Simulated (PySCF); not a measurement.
These are PBE-D3(BJ)/def2-TZVP // B3LYP-D3(BJ)/def2-SVP run with PySCF values and carry that method's errors. Isolated molecules, 0 K electronic values unless said otherwise. One relaxed conformer stands for a flexible species; it need not be the lowest. Excitations are Tamm–Dancoff values on a coarser integration grid. The basis has no diffuse functions, so Rydberg states are missing or too high.

Reference species (SMILES): `Bc1ccncc1` (neutral, multiplicity 1).

| Property | Result |
|---|---|
| S1 excitation (TDA) | 2.78 eV |
| S1–T1 gap (TDA) | 0.36 eV |

Changed species: `Bc1cccnc1`.

What does the change do to the S1 excitation (TDA) and S1–T1 gap (TDA)?

the S1 excitation (TDA) increases by 0.06 eV, to 2.84 eV; the S1–T1 gap (TDA) falls by 0.25 eV, to 0.11 eV.
